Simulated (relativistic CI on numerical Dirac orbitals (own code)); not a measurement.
## Line list: Forbidden lines, Rn LXXXV

Calculated at this level of theory: Dirac-Coulomb-Breit CI, KLI orbitals optimised for each configuration, a model potential for QED, unscaled Slater integrals (own radial code, finite nucleus).

Configuration list: 1s2, 1s 2s, 1s 2p, 1s 3s, 1s 3p, 1s 3d, 1s 4s, 1s 4p, 1s 4d, 1s 4f, 1s 5s, 1s 5p, 1s 5d, 1s 5f, 1s 5g, 1s 6s, 1s 6p, 1s 6d, 2s2. Levels of other configurations are missing.

```
λ vac (nm)            Lower             Upper  Type   A (s⁻¹)        gf  Branching (%)
   0.01147     1s2 1S_0 [1]   1s 6d 1D_2 [59]    E2  3.73e+13  3.68e-04            7.8
   0.01148     1s2 1S_0 [1]   1s 6d 3D_2 [55]    E2  3.00e+13  2.96e-04            5.4
   0.01160     1s2 1S_0 [1]   1s 5d 1D_2 [43]    E2  6.13e+13  6.18e-04            7.5
   0.01161     1s2 1S_0 [1]   1s 5d 3D_2 [37]    E2  4.96e+13  5.01e-04            5.3
   0.01161     1s2 1S_0 [1]  1s 5p 3P°_2 [36]    M2  9.92e+12  1.00e-04            2.7
   0.01185     1s2 1S_0 [1]   1s 4d 1D_2 [29]    E2  1.08e+14  1.13e-03            6.9
   0.01186     1s2 1S_0 [1]   1s 4d 3D_2 [23]    E2  8.84e+13  9.33e-04            4.9
   0.01186     1s2 1S_0 [1]  1s 4p 3P°_2 [22]    M2  1.90e+13  2.01e-04            3.1
   0.01242     1s2 1S_0 [1]   1s 3d 1D_2 [17]    E2  1.85e+14  2.14e-03            5.2
   0.01245     1s2 1S_0 [1]   1s 3d 3D_2 [13]    E2  1.55e+14  1.80e-03            3.8
   0.01246     1s2 1S_0 [1]  1s 3p 3P°_2 [12]    M2  4.29e+13  4.99e-04            4.4
   0.01258     1s2 1S_0 [1]    1s 3s 3S_1 [8]    M1  2.31e+13  1.64e-04            3.2
   0.01448     1s2 1S_0 [1]   1s 2p 3P°_2 [6]    M2  1.18e+14  1.86e-03           74.7
   0.01506     1s2 1S_0 [1]    1s 2s 3S_1 [2]    M1  5.58e+13  5.69e-04          100.0
   0.05080  1s 2p 3P°_1 [3]  1s 5f 3F°_3 [41]    E2  1.19e+13  3.23e-03            2.9
   0.05595  1s 2p 3P°_1 [3]  1s 4f 3F°_3 [27]    E2  1.72e+13  5.64e-03            2.2
   0.05829  1s 2p 3P°_2 [6]  1s 5f 3F°_4 [45]    E2  1.44e+13  6.59e-03            3.7
   0.05845  1s 2p 1P°_1 [7]  1s 5f 1F°_3 [47]    E2  1.22e+13  4.38e-03            3.2
   0.06508  1s 2p 3P°_2 [6]  1s 4f 3F°_4 [30]    E2  2.13e+13  1.22e-02            2.9
   0.06528  1s 2p 1P°_1 [7]  1s 4f 1F°_3 [31]    E2  1.82e+13  8.14e-03            2.5
```

Terms are leading LS components. Brackets give the number of a level in order of energy, since labels repeat. The list gives strong lines, with weight on those to low levels, among the lowest 59 of 60 levels, so that lines to higher ones, which can be the strongest, are missing. Levels whose partners in the same complex of configurations lie outside the list can be far off, and so can their lines. Rates are taken at the computed energies, electric ones in the length gauge.

At this charge energies of transitions that change n are usually good to better than 1 %, and those within a shell (Δn = 0) to a few per cent.

LS names give the leading component of a level, which can be under half, so a name can repeat, a term be missing and a line seem to break the LS rules.

Run time: a run of the calculation behind this needed 2.4 s of wall time on one thread (processor not recorded).
